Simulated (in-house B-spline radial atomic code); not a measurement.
How numerical settings move a run on the radon ion Rn⁺, [Xe] 4f14 5d10 6s2 6p5. Computed with an all-electron radial atomic-structure program (B-spline basis): Dirac-Kohn-Sham PBE, spherical fractional occupations, Fermi nucleus of rms radius 5.6915 fm.

Command:
```bash
python run_scf.py task.json out
```
Settings of the sound reference run:
```
Z                86
electrons        85
configuration    [Xe] 4f14 5d10 6s2 6p5
hamiltonian      dirac
method           pbe,pbe
spin_polarised   False
nucleus          fermi
rms_radius       5.6915
mass_number      222
atomic_mass      222.0176
speed_of_light   137.036
knot_spacing     0.22
spline_order     8
gauss_points     12
box_radius       35.29
max_iterations   70
damping          0.5
damped_steps     3
diis_vectors     10
tolerance        1e-08
start            Thomas-Fermi
```

Time taken, with all properties: 1.4 s on 1 thread of Arm Neoverse V2, on a shared host.

It converges in 10 iterations to -23611.548088 hartree, with 6p3/2 at -14.8801 eV. The other runs change the listed settings, some to values that make no sense; their results aren't properties of the atom or ion. Radii are in bohr (the nuclear one in fm), a minus after a letter asks for a j subshell, and «unchanged» means within 1e-8 hartree. The run stops when the residual is below 10 × tolerance × max(1, Z/10), or a noise floor if that is larger, and the energy moves by less than 1e-8 × √|E| hartree; so very loose and very tight tolerances often act alike.

| changed settings | outcome |
| --- | --- |
| box_radius = 10.59 | converged in 10 iterations, energy +2.16e-06 hartree from the reference, 6p3/2 level +1.7e-04 eV (the program warns: 6p3/2 reaches the box edge; 6p1/2 reaches the box edge) |
| box_radius = 1.41 | converged in 9 iterations, energy +1.05e+02 hartree from the reference, 6p3/2 level +4.2e+02 eV (the program warns: 6p3/2 has a positive eigenvalue: unbound, held by the box; 5p3/2 has a positive eigenvalue: unbound, held by the box) |
| damped_steps = 1 | converged in 8 iterations, energy unchanged, 6p3/2 level +1.0e-06 eV |
| box_radius = 5.29 | converged in 10 iterations, energy +3.89e-02 hartree from the reference, 6p3/2 level +8.5e-01 eV (the program warns: 6p3/2 reaches the box edge; 5d3/2 reaches the box edge) |
| box_radius = 7.06, first_knot = 1.16e-05, max_iterations = 100, tolerance = 1e-10, start = bare nucleus | converged in 12 iterations, energy +1.64e-03 hartree from the reference, 6p3/2 level +6.3e-02 eV (the program warns: 6p3/2 reaches the box edge; 6s1/2 reaches the box edge) |
| damped_steps = 0 | converged in 8 iterations, energy unchanged, 6p3/2 level -2.2e-06 eV |
| box_radius = 141.16 | converged in 10 iterations, energy unchanged |
| tolerance = 1e-06 | converged in 8 iterations, energy +3.70e-08 hartree from the reference, 6p3/2 level -1.2e-03 eV |
| damped_steps = 30 | converged in 17 iterations, energy unchanged, 6p3/2 level +4.7e-07 eV |
| spline_order = 4, first_knot = 0.00116, max_iterations = 60, diis_vectors = 20, start = bare nucleus | converged in 12 iterations, energy +1.53e+00 hartree from the reference, 6p3/2 level -6.4e-04 eV |
| box_radius = 17.64 | converged in 10 iterations, energy unchanged, 6p3/2 level -4.9e-07 eV |
| box_radius = 3.53 | converged in 9 iterations, energy +8.60e-01 hartree from the reference, 6p3/2 level +9.3e+00 eV (the program warns: 6p3/2 reaches the box edge; 5p1/2 reaches the box edge) |
| box_radius = 2.12 | converged in 9 iterations, energy +1.55e+01 hartree from the reference, 6p3/2 level +9.0e+01 eV (the program warns: 6p3/2 has a positive eigenvalue: unbound, held by the box; 6s1/2 has a positive eigenvalue: unbound, held by the box) |
| electrons = 88, configuration = [Xe] 4f14 5d10 6s2 6p5 7s3, max_iterations = 60 | stopped with error: shell 7s holds at most 2 electrons |

Problem. What happens with damped_steps = 8?

Solution. Converged in 12 iterations, energy unchanged, 6p3/2 level -8.0e-06 eV.

Problem. What happens with box_radius = 7.06?

Solution. Converged in 10 iterations, energy +1.65e-03 hartree from the reference, 6p3/2 level +6.4e-02 eV (the program warns: 6p3/2 reaches the box edge; 6s1/2 reaches the box edge).

Problem. What happens with spline_order = 10, gauss_points = 3, max_iterations = 60, damped_steps = 1, diis_vectors = 1?

Solution. Not converged after 60 iterations, last residual 6.4e+00, last energy +1.69e+03 hartree from the reference.

Problem. What happens with box_radius = 5.29, max_iterations = 75, start = bare nucleus?

Solution. Converged in 12 iterations, energy +3.89e-02 hartree from the reference, 6p3/2 level +8.5e-01 eV (the program warns: 6p3/2 reaches the box edge; 5d3/2 reaches the box edge).
